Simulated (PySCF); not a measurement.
Species: `[Au][S][SiH2][SiH2][S][Au]`, charge 0, multiplicity 1, gas phase. Level: TPSSh-D3(BJ)/def2-TZVP // PBE-D3(BJ)/def2-SVP (PySCF). The multiplicity was assumed; other spin states weren't computed. def2 core potentials replace the inner electrons of Au. 1 Ha = 27.2114 eV.

```csv
state (all at the geometry of the parent),total energy (Ha)
"parent, N electrons",-1649.39098
N − 1 electrons,-1649.09813
N + 1 electrons,-1649.47494
```

The lowest singlet excitation (Tamm–Dancoff, same level and geometry) is 2.03 eV; the HOMO lies at -6.19 eV against the vacuum level. Excitations are Tamm–Dancoff values on a coarser integration grid. The basis has no diffuse functions, so Rydberg states are missing or too high.

Q: Work out the vertical ionisation energy, the vertical electron affinity and the fundamental gap. How much is the lowest singlet exciton bound, and how far is −ε(HOMO) from the ionisation energy?

A: IE = E(N − 1) − E(N) = 0.29285 Ha = 7.97 eV. EA = E(N) − E(N + 1) = 0.08396 Ha = 2.28 eV. Both are measured against an electron at rest far away. Fundamental gap IE − EA = 5.69 eV. The basis has no diffuse functions, which puts the anion too high, so the affinity is too small and the gap too large. Exciton binding = fundamental gap − S1 = 5.69 − 2.03 = 3.66 eV for the lone molecule; screening in a film lowers it. IE − (−ε(HOMO)) = 7.97 − 6.19 = 1.78 eV, which is zero for the exact functional.
